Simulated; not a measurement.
The uranium ion U+, configuration [Hg] 5f3 6p5.5 7s2 6f0.5 (fractional occupations, a model configuration). Method: scalar-relativistic Kohn-Sham, BLYP, spin-unpolarised, spherical densities, point nucleus; computed with a radial shooting solver on a logarithmic mesh with Libxc functionals.

Normalised radial functions P(r) = r R(r), r in bohr:

```
   r/bohr * 5f, o 7s, + 6f (the largest magnitude, 0.887, reaches the edge; | marks zero, & curves that meet)
 0.003667                             &o
 0.004373                             & o
 0.005173                             & o
 0.006169                             & o
 0.007356                             &o
 0.008701                             &o
  0.01038                             &o
  0.01227                             &o
  0.01464                             &
  0.01745                             &
  0.02065                            o&
  0.02462                           o &
  0.02936                           o &
  0.03473                           o &
  0.04141                           o &
  0.04938                           o +*
  0.05841                            o+*
  0.06965                             +o*
  0.08239                             + o*
  0.09825                             +  o *
   0.1172                             |+ o  *
   0.1386                             |+o      *
   0.1653                             o+         *
   0.1971                          o  |+           *
   0.2331                         o   |+           *
    0.278                         o   |+          *
   0.3288                           o |+       *
   0.3921                             + o *
   0.4675                          *  +     o
   0.5531                   *        +|     o
   0.6595           *               + |   o
   0.7864      *                   + o|
   0.9303   *                  o   +  |
    1.109  *                o      +  |
    1.323    *               o      + |
    1.565       *                 o  +|
    1.866           *                 +   o
    2.207               *             |+         o
    2.632                    *        | +              o
    3.138                       *     |   +              o
    3.713                         *   |     +           o
    4.427                           * |      +      o
    5.279                            *|        &
    6.245                             *    o    +
    7.446                             * o        +
    8.879                             *o        +
     10.5                             &        +
    12.53                             &      +
    14.82                             &    +
    17.67                             &  +
    21.07                             &+
    24.92                             &
    29.72                             &
```

5f: eigenvalue -14.048 eV, 1 radial node at r = 0.438 bohr, <r> = 1.42 bohr, 90 % of the charge inside 2.29 bohr. 7s: eigenvalue -11.703 eV, 6 radial nodes at r = 0.0154, 0.0632, 0.162, 0.356, 0.756, 1.72 bohr, <r> = 3.53 bohr, 90 % of the charge inside 5.04 bohr. 6f: eigenvalue -1.998 eV, 2 radial nodes at r = 0.435, 1.98 bohr, <r> = 8.96 bohr, 90 % of the charge inside 13.5 bohr.

Timing: the calculation behind this took 0.2 s of wall time on one thread (processor not recorded).
